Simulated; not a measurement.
Harmonic frequencies (cm⁻¹) at PBE0-D4/def2-TZVP from the program: 151, 179, 246, 647, 709, 729, 826, 942, 943, 956, 1060, 1240, 1389, 1812, 2262, 2273, 2275, 3060.

Each molecule was computed in one conformer, which needn't be the lowest.

Question: Which molecule is it?
A. `O=CO[SiH3]`
B. `CO[Si]O`
C. `FBOCF`
D. `Br[SiH]1[CH2][GaH]1`

Answer: A.

Wall times of runs on species here: PBE0-D4/def2-TZVP vibrational analysis (4 runs), 78 s to 2.9 min each. They ran on 2 to 4 threads of Arm Neoverse N1 or Arm Neoverse V2 (where recorded). Some shared hosts; development build.
